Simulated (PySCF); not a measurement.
## TDDFT excited states: C3H9N3Si2

Compound: C3H9N3Si2.
Geometry (GFN2-xTB, Å), atoms numbered from 1 in this order:
```
atom  x, y, z in Å
C1     0.1368    1.6114    1.8510
N2    -0.6857    0.8805    1.2630
Si3   -0.6025   -0.1297   -0.1503
C4    -0.9212   -1.8811    0.5095
N5    -1.9199    0.2563   -1.2066
Si6    1.3021    0.0336   -1.4649
C7     2.7536    0.3656   -0.3323
N8     3.6163    0.5644    0.3977
H9     1.1786    1.7511    1.5472
H10   -0.1788    2.1583    2.7367
H11   -1.2372   -2.5349   -0.2966
H12   -1.7006   -1.8790    1.2645
H13   -0.0296   -2.3080    0.9577
H14   -1.9991    1.1967   -1.5593
H15   -2.8365   -0.0731   -0.9483
H16    1.3748    1.1702   -2.3966
H17    1.7418   -1.1704   -2.1821
```

Computed with TDDFT PBE0/def2-SVPD, vertical, gas phase, core orbitals frozen in the response (PySCF).

| state | E (eV) | E (hartree) | f | \|μ\| (D) | main configurations (H = HOMO, L = LUMO) |
| --- | --- | --- | --- | --- | --- |
| S1 | 3.98 | 0.1464 | 0.0014 | 0.30 | H→L (93%) |
| S2 | 5.31 | 0.1951 | 0.015 | 0.87 | H→L+1 (92%) |
| S3 | 5.58 | 0.2051 | 0.020 | 0.96 | H→L+2 (76%), H-1→L (15%) |
| S4 | 5.81 | 0.2134 | 0.063 | 1.70 | H-1→L (79%), H→L+2 (15%) |
| S5 | 6.14 | 0.2257 | 0.127 | 2.33 | H→L+3 (92%) |
| S6 | 6.29 | 0.2311 | 0.0083 | 0.59 | H→L+4 (82%), H→L+5 (9%) |
| S7 | 6.31 | 0.2319 | 0.0025 | 0.32 | H-1→L+1 (93%) |
| S8 | 6.55 | 0.2408 | 0.038 | 1.24 | H-1→L+2 (80%), H-2→L (9%) |

Triplets, Tamm–Dancoff:

```json
{"state": "T1", "E (eV)": "3.39", "λ (nm)": "365.9", "main configurations (H = HOMO, L = LUMO)": "H→L (87%)"}
{"state": "T2", "E (eV)": "4.90", "λ (nm)": "252.8", "main configurations (H = HOMO, L = LUMO)": "H→L+1 (57%), H→L+2 (20%)"}
{"state": "T3", "E (eV)": "4.93", "λ (nm)": "251.6", "main configurations (H = HOMO, L = LUMO)": "H-1→L (34%), H→L+1 (18%), H-4→L (12%)"}
```

The lowest singlet comes at 311 nm (384 kJ/mol) in the ultraviolet; it is very weak; its leading configuration is HOMO→LUMO (93%). The most intense listed level is S5 at 6.14 eV (202 nm, f = 0.127), 2.16 eV above S1. Löwdin shares by element: HOMO nitrogen 49% or more, silicon 17%, carbon 14% or more (atoms not listed hold the other 19%); LUMO carbon 38% or more, nitrogen 28% or more, silicon 8% or more, hydrogen 6% or more (atoms not listed hold the other 21%). The listed states span 2.57 eV, and the widest gap between neighbours is 1.33 eV (S1 to S2). Of the 8 states listed, 5 reach f = 0.01 and none stays under 0.0005. Weighted by f, the mean energy of these states is 6.03 eV. Singlets were solved by full linear response, triplets in the Tamm–Dancoff approximation.

One conformer stands for the species.

The TDDFT PBE0/def2-SVPD run behind this (17 atoms in its input) took 93 s of wall time on one thread of Arm Neoverse N1, with a peak memory of 0.95 GiB. The host was shared, so the time is rough.
